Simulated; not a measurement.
Isolated molecules relaxed with PBE0-D4/def2-TZVP; ΔE leaves out vibrations. CCSD(T)/CBS adds triple-zeta CCSD(T) − MP2 to the extrapolated MP2 energy (def2 sets, frozen cores). This one scheme is used for every species. Functionals use def2-TZVPP. B3LYP here is the variant with VWN-RPA as its local correlation; programs differ in this. HSE06 is defined as in plane-wave codes. One conformer a species, not always the lowest. Close contacts that the SMILES don't draw, and that count in the energies: Cl···B 2.18 Å in `B[SiH](N)Cl`.

Reaction (ligand exchange at the Si–N bond): `B[SiH](N)Cl` + `O[SiH3]` → `B[SiH](Cl)O[SiH3]` + NH₃

```tsv
level	ΔE (kcal/mol)	difference from CCSD(T)/CBS
B3LYP-D4	-15.4	0.1
HSE06-D4	-11.1	4.4
BHLYP-D4	-19.4	-3.9
CAM-B3LYP-D4	-15.9	-0.4
ωB97M-V	-13.0	2.5
PBE0	-10.5	5.0
HSE06	-10.4	5.1
LC-ωPBE	-12.4	3.1
CCSD/def2-SVP	-15.4	0.1
CCSD(T)/def2-SVP	-13.9	1.6
CCSD(T)/CBS	-15.5	0
```

Largest T1 diagnostic among the species: 0.012.

From r2SCAN to r2SCAN0 (25 % exact exchange), in def2-TZVPP and without D4, ΔE moves by −1.4 kcal/mol. At CCSD(T), def2-SVP lies +1.6 kcal/mol from the extrapolated value and def2-TZVPP +0.2 kcal/mol.

CCSD(T)/CBS has its own doubt, a few kJ/mol and more with outer-core shells, so smaller differences from it don't rank the levels.

Wall times of runs on species here (4 to 11 atoms): CCSD(T)/def2-SVP single point (4 runs), 0.4 to 4.6 s each; PBE0-D4/def2-TZVP vibrational analysis (4 runs), 7.5 s to 2.5 min each. They ran on 2 to 4 threads of various AMD EPYC and Arm Neoverse processors (where recorded). Some hosts were shared, so the times are rough. The program was a development build.
